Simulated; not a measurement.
The numbers below are computed, except where a source is named.
Task: These are the eigenvalues of the occupied orbitals of an atom or ion with whole-number occupations (eV). Code: a radial shooting solver on a logarithmic mesh with Libxc functionals. Model: Dirac Kohn-Sham, PBEsol, spin-unpolarised, spherical densities, point nucleus.

| orbital | eigenvalue |
|---|---|
| 1s1/2 | -101178.1 |
| 2s1/2 | -18490.30 |
| 2p1/2 | -17793.93 |
| 2p3/2 | -14885.22 |
| 3s1/2 | -4559.710 |
| 3p1/2 | -4244.509 |
| 3p3/2 | -3584.524 |
| 3d3/2 | -3076.341 |
| 3d5/2 | -2938.837 |
| 4s1/2 | -1102.454 |
| 4p1/2 | -963.1983 |
| 4p3/2 | -796.1405 |
| 4d3/2 | -571.7692 |
| 4d5/2 | -540.7005 |
| 4f5/2 | -247.2826 |
| 4f7/2 | -239.6633 |
| 5s1/2 | -220.7479 |
| 5p1/2 | -169.6293 |
| 5p3/2 | -133.7469 |
| 5d3/2 | -60.2014 |
| 5d5/2 | -55.2293 |
| 6s1/2 | -28.3284 |
| 6p1/2 | -15.6126 |
| 6p3/2 | -11.0334 |
| 7s1/2 | -2.1738 |

Which element is it, and in what charge state? The configuration may be excited. Open shells, if any, fill j = l - 1/2 first.

Result: Z = 87, francium, charge 0: Fr in [Rn] 7s1. The list shows which subshells hold electrons but not how many an open one holds; the 1s level, -3718.2 hartree, gives Z - s = 86.2 by -(Z - s)^2/2, which with screening and relativity narrows Z to a few neighbours, and the depths of the outer levels then fix element, charge and occupations together.

Timing: the run behind this took 0.17 s of wall time on one thread (processor not recorded).
